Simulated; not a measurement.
`CN=C=S` + `O[SiH2]CS` → `CSC[SiH2]O` + `N=C=S`  (substitution at a C–N bond)

Gas-phase electronic energies from the program, PBE0-D4/def2-TZVP geometries. CCSD(T)/CBS adds triple-zeta CCSD(T) − MP2 to the extrapolated MP2 energy (def2 sets, frozen cores). This one scheme is used for every species. DFT in def2-TZVPP. B3LYP here is the variant with VWN-RPA as its local correlation; programs differ in this. One conformer a species, not always the lowest.

CCSD(T)/CBS gives -0.14 eV.

(1) Another level gave -0.10 eV. Which?
A. HF/def2-TZVPP
B. ωB97X-V/def2-TZVPP
C. B3LYP/def2-TZVPP
D. PBE-D4/def2-TZVPP

Largest T1 diagnostic among the species: 0.019.

Answers

(1) B. ωB97X-V -0.10, B3LYP -0.04, PBE-D4 -0.14, HF/def2-TZVPP 0.06 eV.

At CCSD(T), def2-SVP lies +0.18 eV from the extrapolated value and def2-TZVPP +0.03 eV. Leaving LDA and LC-ωPBE aside and taking each functional with its dispersion term where it has one, the values, not all of them listed here, spread over 0.11 eV, from revPBE-D4 to BHLYP-D4. In def2-TZVPP, CCSD(T) changes the Hartree–Fock value by −0.17 eV (the triples alone add −0.04 eV) and MP2 changes it by −0.17 eV.

CCSD(T)/CBS has its own doubt, a few kJ/mol and more with outer-core shells, so smaller differences from it don't rank the levels.

Wall times of runs on species here (4 to 13 atoms): revPBE-D4/def2-TZVPP single point (4 runs), 0.91 to 2.6 s each; PBE0-D4/def2-TZVP vibrational analysis (4 runs), 20 s to 3.4 min each. They ran on 2 to 4 threads of AMD EPYC 7B13 or AMD EPYC 7R13 (where recorded). Some hosts were shared, and the program was a development build.
